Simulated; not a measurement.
Reactions of BGeH$_{9}$Si$_{2}$ (`B[SiH2][GeH2][SiH3]`).

Program: an electronic-structure code. Geometries: PBE0-D4/def2-TZVP. ΔE: electronic, gas phase. CCSD(T)/CBS is the MP2 limit (def2-TZVPP, def2-QZVPP) plus CCSD(T) − MP2 in def2-TZVPP, frozen cores. This one scheme is used for every species, atoms too. For atomizations the MP2-based limit and the directly extrapolated one differ by several kJ/mol either way, and by 10 to 25 for some Ge, Se and Sn compounds, so smaller differences from it don't rank the levels. Open shells (•) are unrestricted, without spin–orbit coupling. Spin–orbit coupling would lower the free atoms: a little for B, Si; clearly for Ge. Elements past krypton have def2 core potentials. Bonds to Ge, I are less sure, by a few kJ/mol each and by 10 to 20 or more in all where they break to atoms, as the def2 sets lack core-valence functions. Scalar relativity is left out up to krypton. One conformer a species, not always the lowest. Close contacts that the SMILES don't draw, and that count in the energies: O···B 1.66 Å in `BC(O)O`; B···O 1.72 Å in `BOC(B)O`.

**Question.** Order these by ΔE at CCSD(T)/CBS, lowest first. (Estimate.)
A. `B[SiH2][GeH2][SiH3]` + `CI` → `[SiH3]CI` + `B[SiH2][GeH3]`
B. `B[SiH2][GeH2][SiH3]` + `BO` → `BO[SiH2]B` + `[SiH3][GeH3]`
C. `B[SiH2][GeH2][SiH3]` + `BC(O)O` → `BOC(B)O` + `[SiH3][GeH2][SiH3]`
D. `B[SiH2][GeH2][SiH3]` + H₂ → `B[SiH2][GeH3]` + SiH₄
E. `B[SiH2][GeH2][SiH3]` + `[SiH3][SiH2][SiH3]` → `[SiH3][SiH2][SiH2][SiH2][GeH2][SiH3]` + BH₃
F. `B[SiH2][GeH2][SiH3]` + H–F → `F[SiH2][GeH2][SiH3]` + BH₃
G. `B[SiH2][GeH2][SiH3]` → B• + Ge• + 9 H• + 2 Si•

**Answer.** C (-32.1 kcal/mol), F (-29.7 kcal/mol), B (-10.8 kcal/mol), E (-6.8 kcal/mol), D (+1.0 kcal/mol), A (+6.1 kcal/mol), G (+895.2 kcal/mol).

Largest T1 diagnostic: 0.014, for `BOC(B)O`.

Wall times of runs on species here (2 to 20 atoms): PBE0-D4/def2-TZVPP single point (17 runs), 0.05 to 5.5 s each on 2 to 4 threads, plus one NVIDIA H100 GPU for one of the runs; CCSD(T)/def2-TZVPP single point (17 runs), 0.1 s to 5.7 min each on 2 to 4 threads, plus one NVIDIA H100 GPU for one of the runs. They ran on various Arm Neoverse and Intel Xeon processors (where recorded). Some hosts and some GPUs were shared, and the program was a development build.
